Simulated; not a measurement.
Species: He II. Configuration: 1s1.

Method: Dirac Kohn-Sham, exchange-only PBE, spin-unpolarised, spherical densities, finite nucleus; Gaussian nuclear charge, rms radius 1.6755 fm; computed with a radial shooting solver on a logarithmic mesh with Libxc functionals.

Energy parts (hartree):
total: -1.88658
kinetic: 1.88679
electron-nucleus: -3.88331
Hartree: 0.59971
exchange: -0.48977

Orbitals (lengths in bohr, moments of r in powers of bohr):
| orbital | occ. | eigenvalue (hartree) | <1/r> | <r^2> |
|---|---|---|---|---|
| 1s1/2 | 1 | -1.41495 | 1.942 | 0.8384 |

The highest occupied level is 1s1/2 at -38.503 eV. The density falls to 0.001 e/bohr^3 at r = 2.04 bohr. For comparison, the ionisation energy in NIST's Atomic Spectra Database is 54.418 eV (theoretical). In exact Kohn-Sham theory the highest level is minus the ionisation energy, but local and semilocal functionals leave it too shallow, through self-interaction and a potential that decays too fast; potentials with the right tail come closer. The electron density at the nucleus is 2.477 e/bohr^3.

Beside tabulated values, note that spin-unpolarised runs miss the spin-polarisation part of the exchange energy of open shells.

Timing: the run behind this took 0.02 s on one thread (processor not recorded).
